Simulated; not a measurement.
C$_{3}$H$_{6}$AlB (`BC1=[CH][AlH][CH2]1`). The species carries charge 0 and has multiplicity 1.

Z-matrix (Å, degrees):
```
C
C 1 1.369
Al 1 2.271 2 57.2
B 1 1.535 2 119.3 3 -152.2
C 1 1.526 2 113.4 3 16.6
H 2 1.085 1 122.2 3 168.8
H 3 1.588 1 160.1 2 -90.5
H 4 1.197 1 120.6 2 -49.0
H 4 1.199 1 119.8 2 127.5
H 5 1.092 1 110.4 2 98.0
H 5 1.092 1 115.0 2 -139.1
```

Task: List the harmonic frequencies (cm⁻¹, unscaled) at PBE0-D4/def2-TZVP. (Estimate.)

Result: Computed: 91, 194, 256, 367, 420, 474, 557, 618, 660, 709, 815, 863, 908, 991, 1023, 1041, 1102, 1192, 1275, 1427, 1496, 1913, 2570, 2653, 3079, 3127, 3190.

Task: Is this a minimum?

Result: Yes, all 27 modes are real.

Task: Give the ideal-gas thermochemistry at 298.15 K and 1 bar (rigid rotor, harmonic oscillator; point group C1, symmetry number 1).

Result: Zero-point energy 197.4 kJ/mol; H(298) − E = 216.8 kJ/mol; entropy 324.8 J/(mol·K), of which translation 163.5, rotation 108.0, vibration 53.3; G(298) − E = 120.0 kJ/mol. Modes under 100 cm⁻¹ are hindered rotations or soft bends, so the harmonic entropy is rough.

Task: And at 400, 500, 600, 800 and 1000 K?

Result: 
| T (K) | H − E (kJ/mol) | S (J/mol/K) | G − E (kJ/mol) |
| --- | --- | --- | --- |
| 400 | 228.9 | 359.4 | 85.1 |
| 500 | 242.9 | 390.6 | 47.6 |
| 600 | 258.7 | 419.3 | 7.1 |
| 800 | 294.1 | 470.1 | -82.0 |
| 1000 | 333.3 | 513.7 | -180.5 |

Wall-clock times of runs on this molecule (11 atoms): PBE0-D4/def2-TZVP relaxation, 49 s; PBE0-D4/def2-TZVP vibrational analysis, 3.9 min. They ran on 2 threads of Arm Neoverse V2. The hosts were shared with other jobs. The program was a development build.
